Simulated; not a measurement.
Trial structure: Ge2H10Si2 (intended: SMILES [GeH3][SiH2][SiH2][GeH3]), torsions set: Ge1-Si2-Si3-Ge4 = 180 deg, H5-Ge1-Si2-Si3 = -120 deg, Si2-Si3-Ge4-H12 = -120 deg.

```xyz
14

Ge     1.8508    -2.1445     0.4978
Si     1.0393    -0.1629    -0.3745
Si    -1.0376     0.1630     0.3731
Ge    -1.8490     2.1446    -0.4992
H      3.1211    -1.8580     1.3382
H      0.7647    -2.7884     1.3969
H      2.1981    -3.1098    -0.6640
H      1.0286    -0.2366    -1.8428
H      1.8953     0.9501     0.0616
H     -1.0207     0.2454     1.8409
H     -1.8952    -0.9527    -0.0529
H     -2.2015     3.1078     0.6627
H     -0.7707     2.7905    -1.4061
H     -3.1232     1.8514    -1.3315
```
Charge 0, spin multiplicity 1.

Question: Does this structure survive relaxation with PBE0/def2-TZVP, restricted as run, and what comes out?

Answer: After 5 energy evaluations the energy has fallen by 4.64 kcal/mol and the intended bonds are there. The end point (C2h): saddle of order 2, 87i, 83i cm⁻¹. The set torsions now read -180, -120, -120°. The lowest imaginary mode moves mainly H12, H14, H7, H5, H13. The symmetry of the start probably held the run here.
Displaced along the imaginary mode, the structure relaxes by a further 1.50 kcal/mol and now the bonds are those of the previous point (now against before: another conformation, H–Ge–Si–Si torsions 60/180° against 0/120°). The end point (C2h): minimum. The set torsions now read 180, -60, -180°.

Final geometry:
```xyz
14

Ge     1.9129    -2.2904     0.4612
Si     0.9334    -0.3883    -0.5880
Si    -0.9338     0.3877     0.5873
Ge    -1.9126     2.2909    -0.4607
H      2.3621    -1.9383     1.8894
H      0.8916    -3.4375     0.5452
H      3.1384    -2.7870    -0.3254
H      0.5269    -0.7476    -1.9758
H      1.9470     0.7004    -0.6757
H     -0.5274     0.7460     1.9753
H     -1.9477    -0.7007     0.6742
H     -3.1373     2.7879     0.3268
H     -0.8906     3.4373    -0.5447
H     -2.3628     1.9397    -1.8889
```

Bonds are judged by distance (1.2 times the sum of covalent radii, 1.32 for bridging hydrogen, 1.5 where pieces are held stiffly; atoms across a flat four-ring of two O, N, S or halogen bridges, and doubly bridged s-block atoms, are not joined).
